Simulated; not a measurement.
Species: neutral lawrencium. Configuration: [Rn] 5f13 7s1.5 7p2.5 (fractional occupations, a model configuration).

Method: Dirac Kohn-Sham, PBEsol, spin-unpolarised, spherical densities, point nucleus; open shells are shared between the two j in proportion to 2j + 1; computed with a radial shooting solver on a logarithmic mesh with Libxc functionals.

Energy parts (eV):
part                       energy
total                 -1027938.07
kinetic                1366953.44
electron-nucleus      -2754146.35
Hartree                 375199.48
exchange-correlation    -15944.64

Orbitals (lengths in bohr, moments of r in powers of bohr; <r^-3> diverges for s and p1/2; r(max) is where P^2 peaks):
| orbital | occ. | eigenvalue (eV) | <r^-3> | <r> | r(max) |
|---|---|---|---|---|---|
| 1s1/2 | 2 | -153812.5 | - | 0.01138 | 0.006453 |
| 2s1/2 | 2 | -30056.64 | - | 0.04690 | 0.04033 |
| 2p1/2 | 2 | -29060.02 | - | 0.03731 | 0.02770 |
| 2p3/2 | 4 | -22217.36 | 53680 | 0.04919 | 0.03821 |
| 3s1/2 | 2 | -7855.983 | - | 0.1231 | 0.1149 |
| 3p1/2 | 2 | -7408.168 | - | 0.1149 | 0.1056 |
| 3p3/2 | 4 | -5785.168 | 14010 | 0.1361 | 0.1262 |
| 3d3/2 | 4 | -5119.073 | 2522 | 0.1165 | 0.09608 |
| 3d5/2 | 6 | -4815.724 | 1800 | 0.1225 | 0.1013 |
| 4s1/2 | 2 | -2135.912 | - | 0.2651 | 0.2546 |
| 4p1/2 | 2 | -1928.785 | - | 0.2619 | 0.2498 |
| 4p3/2 | 4 | -1482.235 | 3932 | 0.3019 | 0.2883 |
| 4d3/2 | 4 | -1167.035 | 680.9 | 0.2948 | 0.2746 |
| 4d5/2 | 6 | -1089.471 | 470.6 | 0.3060 | 0.2851 |
| 4f5/2 | 6 | -674.0372 | 123.8 | 0.2873 | 0.2364 |
| 4f7/2 | 8 | -652.1102 | 113.9 | 0.2926 | 0.2408 |
| 5s1/2 | 2 | -509.5396 | - | 0.5348 | 0.5145 |
| 5p1/2 | 2 | -422.8965 | - | 0.5494 | 0.5240 |
| 5p3/2 | 4 | -303.8527 | 1040 | 0.6325 | 0.5997 |
| 5d3/2 | 4 | -180.0107 | 156.5 | 0.6855 | 0.6304 |
| 5d5/2 | 6 | -162.5953 | 105.8 | 0.7131 | 0.6536 |
| 5f5/2 | 5.57143 | -24.5240 | 16.47 | 0.9475 | 0.7523 |
| 5f7/2 | 7.42857 | -21.7467 | 14.69 | 0.9761 | 0.7682 |
| 6s1/2 | 2 | -81.3805 | - | 1.160 | 1.067 |
| 6p1/2 | 2 | -54.5791 | - | 1.277 | 1.147 |
| 6p3/2 | 4 | -34.8788 | 159.7 | 1.536 | 1.358 |
| 7s1/2 | 1.5 | -9.0831 | - | 3.045 | 2.653 |
| 7p1/2 | 0.833333 | -4.3865 | - | 3.814 | 3.235 |
| 7p3/2 | 1.66667 | -2.7297 | 13.38 | 4.655 | 3.953 |

The highest occupied level is 7p3/2 at -2.730 eV. Summed over all electrons, <r^2> = 114.4 bohr^2, which gives a Langevin (diamagnetic) susceptibility term of -90.6 x 10^-6 cm^3/mol.

Run time: the calculation behind this took 0.21 s (wall time) on one thread (processor not recorded).
